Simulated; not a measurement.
The magnesium ion Mg+, configuration [Ne] 3s1. All-electron calculation, Dirac Kohn-Sham, exchange-only B88, spin-unpolarised, spherical densities, finite nucleus; Fermi nuclear charge, rms radius 3.057 fm. Program: a radial shooting solver on a logarithmic mesh with Libxc functionals.

Normalised radial functions P(r) = r R(r) (large component), r in bohr:

```
   r/bohr * 2s1/2, o 2p1/2, + 3p1/2 (the largest magnitude, 1.23, reaches the edge; | marks zero, & curves that meet)
 0.004171                             & *
 0.005388                             & *
 0.006905                             &  *
  0.00892                             &   *
  0.01152                             &    *
  0.01476                             &     *
  0.01907                             &      *
  0.02464                             +o      *
  0.03157                             +o        *
  0.04078                             + o        *
  0.05268                             |+o         *
  0.06805                             |+  o       *
   0.0872                             |+   o      *
   0.1126                             | +     o*
   0.1455                             | +  *     o
   0.1865                            *|  +           o
   0.2409                    *        |   +              o
   0.3111            *                |    +                o
   0.3987     *                       |    +                   o
    0.515  *                          |   +                    o
   0.6653   *                         |  +                   o
   0.8526        *                    |+                 o
    1.101               *           + |             o
    1.423                     *  +    |       o
    1.823                    +     *  |   o
    2.355                  +         *| o
    3.042                 +           *o
    3.898                  +          &
    5.035                     +       &
    6.505                         +   &
    8.335                           + &
    10.77                             &
```

2s1/2: eigenvalue -87.645 eV, 1 radial node at r = 0.179 bohr, <r> = 0.697 bohr, 90 % of the charge inside 1.11 bohr. 2p1/2: eigenvalue -54.755 eV, 0 radial nodes, <r> = 0.687 bohr, 90 % of the charge inside 1.17 bohr. 3p1/2 (empty): eigenvalue -6.550 eV, 1 radial node at r = 0.940 bohr, <r> = 3.59 bohr, 90 % of the charge inside 5.53 bohr.

Cost: the run behind this took 0.06 s on one thread (processor not recorded).
